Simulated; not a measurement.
Results of a calculation; reference values are marked as such.
Q: The seaborgium ion Sg37+ is in [Xe] 4f14 5d(3/2: 1, 5/2: 0). Level of theory: Dirac Kohn-Sham, BLYP, spin-unpolarised, spherical densities, finite nucleus; Fermi nuclear charge, rms radius of each element as measured or else 0.836 A^(1/3) + 0.57 fm (a radial shooting solver on a logarithmic mesh with Libxc functionals). Sub-shells are occupied by j as written (lower j first in brackets). One electron is removed from 5p1/2, 5d3/2, 5s1/2, 5p3/2 in turn, with full relaxation. Which removal costs least, and what does each cost?

A: 5d3/2 1266.0 eV; 5p3/2 1413.4 eV; 5p1/2 1593.6 eV; 5s1/2 1689.5 eV. The 5d3/2 electron leaves first.

Timing: 5 timed runs behind this took 0.16 to 0.19 s of wall time each (median 0.19 s), on one thread (processor not recorded).
